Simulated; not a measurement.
The numbers below are computed, except where a source is named.
Problem. Species: Rn XVIII. Configuration: [Xe] 4f14 5d1 (the NIST ground configuration). Level of theory: Dirac Kohn-Sham, PBE, spin-unpolarised, spherical densities, point nucleus; open shells are shared between the two j in proportion to 2j + 1 (a radial shooting solver on a logarithmic mesh with Libxc functionals). Some entries of the table are withheld. Estimate them.

orbital  occ.  eigenvalue (hartree)  <1/r> (bohr^-1)  r(max) (bohr)
1s1/2       2             -3631.459              (1)       0.009113
2s1/2       2             -671.4425            27.30        0.05362
2p1/2       2             -646.3547            27.21        0.03889
2p3/2       4             -545.2159            21.08        0.04708
3s1/2       2             -174.4066            9.989            (2)
3p1/2       2             -163.0750              (3)         0.1403
3p3/2       4             -140.1736              (4)         0.1567
3d3/2       4             -121.8782            8.181         0.1212
3d5/2       6             -117.0813            7.835         0.1256
4s1/2       2             -51.24540            4.269         0.3375
4p1/2       2             -46.25083            4.158         0.3342
4p3/2       4             -40.45923            3.605         0.3667
4d3/2       4             -32.39784            3.420         0.3559
4d5/2       6             -31.31286            3.300         0.3655
4f5/2       6             -20.77485            3.012         0.3166
4f7/2       8             -20.50811            2.967         0.3209
5s1/2       2             -19.37456            1.923         0.7054
5p1/2       2             -17.45689            1.829         0.7277
5p3/2       4             -16.01969            1.647         0.7902
5d3/2     0.4             -13.06696            1.487         0.8481
5d5/2     0.6             -12.81964            1.451         0.8666

Solution. 
(1) 1s1/2 <1/r> (bohr^-1): 109.5
(2) 3s1/2 r(max) (bohr): 0.1509
(3) 3p1/2 <1/r> (bohr^-1): 9.890
(4) 3p3/2 <1/r> (bohr^-1): 8.279

Time and hardware: the run behind this took 0.23 s (wall time) on one thread (processor not recorded).
